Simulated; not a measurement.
Hs, 108 electrons, occupied as [Rn] 5f14 6d6 7s2 (the NIST ground configuration). Calculated with a radial shooting solver on a logarithmic mesh with Libxc functionals: scalar-relativistic Kohn-Sham, B86b exchange with PBE correlation, spin-polarised, spherical densities, finite nucleus; open shells are filled with parallel spins first (spin-orbit coupling, left out, can overturn this in heavy ions); Fermi nuclear charge, rms radius 5.97 fm (estimated from 0.836 A^(1/3) + 0.57 fm).

X-ray form factor f0, the Fourier transform of the density (f0(0) = 108):

sin(theta)/lambda (1/angstrom)  f0 (electrons)
0.05                                   106.530
0.1                                    102.721
0.15                                    97.756
0.2                                     92.526
0.25                                    87.439
0.3                                     82.618
0.4                                     73.855
0.5                                     66.282
0.6                                     59.853
0.8                                     49.867
1                                       42.671
1.25                                    36.144
1.5                                     31.154
2                                       23.313

Time and hardware: the calculation behind this needed 0.5 s on one thread (processor not recorded).
